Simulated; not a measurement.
Polarisability of the radon ion Rn+, [Hg] 6p5, at imaginary frequency. All-electron calculation, scalar-relativistic Kohn-Sham, LB94 model potential, spin-polarised, spherical densities, finite nucleus; open shells are filled with parallel spins first (spin-orbit coupling, left out, can overturn this in heavy ions); Fermi nuclear charge, rms radius 5.6915 fm. Program: a radial shooting solver on a logarithmic mesh with Libxc functionals. Response by self-consistent Sternheimer equations with the Hartree and adiabatic LDA kernel, the relativistic mass of each level held fixed and spin-orbit coupling left out.

w (hartree)  alpha1(iw) (bohr^3)
0.00266                    21.44
0.0143                     21.43
0.0360                     21.35
0.0697                     21.10
0.118                      20.50
0.186                      19.29
0.280                      17.20
0.413                      14.19
0.605                      10.62
0.892                      7.174
1.35                       4.419
2.12                       2.491
3.59                       1.224
6.94                      0.4575
17.5                      0.1066

Static values: alpha1 = 21.44 bohr^3 (3.177 angstrom^3; uncoupled 35.64). C6 = 215.7, triple-dipole C9 = 3279 atomic units. One-pole (London) frequency 4 C6 / (3 alpha1^2) = 0.626 hartree, against 0.775 for minus the highest occupied eigenvalue.

Cost: the calculation behind this took 2.2 s on one thread (processor not recorded).
